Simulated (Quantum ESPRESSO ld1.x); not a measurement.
All-electron atom: At+ in [Hg] 6p4. Calculated with ld1.x of Quantum ESPRESSO 7.5: Dirac Kohn-Sham, PW86 exchange with PBE correlation, spin-unpolarised, spherical densities, point nucleus; open shells are shared between the two j in proportion to 2j + 1.

Unscreened Slater integrals over Kohn-Sham orbitals (hartree). Large and small components are both included. Empty in this configuration: 7s1/2.

integral,value
"F0(6p3/2,6p3/2)",0.34986
"F2(6p3/2,6p3/2)",0.18953
"F0(6p3/2,6p1/2)",0.36987
"G2(6p3/2,6p1/2)",0.19298
"F0(6p3/2,6s1/2)",0.39313
"G1(6p3/2,6s1/2)",0.22917
"F0(6p3/2,5d5/2)",0.43378
"F2(6p3/2,5d5/2)",0.13144
"G1(6p3/2,5d5/2)",0.043502
"G3(6p3/2,5d5/2)",0.038823
"F0(6p3/2,7s1/2)",0.21783
"G1(6p3/2,7s1/2)",0.030947
"F0(6p1/2,6p1/2)",0.39515
"F0(6p1/2,6s1/2)",0.42564
"G1(6p1/2,6s1/2)",0.28436
"F0(6p1/2,5d5/2)",0.48256
"G3(6p1/2,5d5/2)",0.060217
"F0(6p1/2,7s1/2)",0.22156
"G1(6p1/2,7s1/2)",0.020070
"F0(6s1/2,6s1/2)",0.46656
"F0(6s1/2,5d5/2)",0.55213
"G2(6s1/2,5d5/2)",0.11044
"F0(6s1/2,7s1/2)",0.22592
"G0(6s1/2,7s1/2)",0.010665
"F0(5d5/2,5d5/2)",0.79254
"F2(5d5/2,5d5/2)",0.41743
"F4(5d5/2,5d5/2)",0.28084
"F0(5d5/2,7s1/2)",0.23571
"G2(5d5/2,7s1/2)",0.010001
"F0(7s1/2,7s1/2)",0.17998

Timing: the calculation behind this took 0.98 s on one thread of Intel Xeon at 2.6 GHz. The host was shared, so the time is rough.
